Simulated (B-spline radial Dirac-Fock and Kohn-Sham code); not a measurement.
How the binding energies of Th⁴⁷⁺ add up

System: Th⁴⁷⁺, [Kr] 4d7; nuclear rms radius 5.7848 fm (A = 232).

These are calculated numbers from a radial finite-basis atomic code; the model is ΔSCF Dirac-Fock with Breit, self-energy and vacuum polarisation, finite nucleus, configuration average. The model has no electron correlation. Energies are counted from the vacuum level. Subshells whose hole state is unreliable or did not converge are left out.

All terms are in eV, carry their sign (relaxation lowers the binding energy) and add up to the binding energy; ⟨r⟩ is the mean radius of the orbital in the initial state.

```
subshell  −ε (Koopmans)  relaxation    Gaunt  retardation      QED  binding energy  ⟨r⟩ (bohr)
      1s       112683.7      -70.64  -494.09        47.82  -236.85        111929.9       0.014
      2s        22888.2      -30.40   -60.71         4.80   -38.64         22763.3       0.058
   2p1/2        22109.2      -35.85  -101.38         9.95    -2.62         21979.3       0.048
   2p3/2        18671.5      -30.43   -65.61        15.27    -4.92         18585.8       0.057
      3s         7448.5       -8.81   -12.91         1.06    -9.28          7418.6       0.151
   3p1/2         7100.8       -9.91   -21.07         1.76    -0.91          7070.7       0.142
   3p3/2         6287.8       -8.15   -13.49         3.24    -1.36          6268.1       0.159
   3d5/2         5577.6       -9.95    -6.91         0.98     0.22          5562.0       0.142
      4s         3310.8       -1.49    -4.06         0.41    -2.89          3302.8       0.309
   4p1/2         3150.2       -1.63    -6.41         0.60    -0.27          3142.5       0.305
   4p3/2         2895.1       -1.31    -4.09         1.08    -0.43          2890.3       0.331
      4d         2621.1       -1.43    -2.29         0.38     0.11          2617.9       0.327
```

For the deepest level, K (1s), the Breit terms make up -0.399 % of the binding energy, QED -0.212 % and orbital relaxation -0.063 %.

Spin-orbit splittings: 2p 3393.5 eV, 3p 802.6 eV, 4p 252.2 eV.

Going to the tabulated ground configuration of the next ion removes an electron from N4,5 (4d), computed at 2617.9 eV. NIST lists 2598 ± 4 eV as the ionisation energy of this species (theoretical), -19.88 eV from the computed value. Where a p, d or f shell is open in either ion the computed value averages over both j values and all terms, while the table refers to the lowest levels; that difference holds spin-orbit splitting (largest in heavy or highly charged ions), term energies where several electrons share open shells, and correlation, and it can reach 10 % or more.
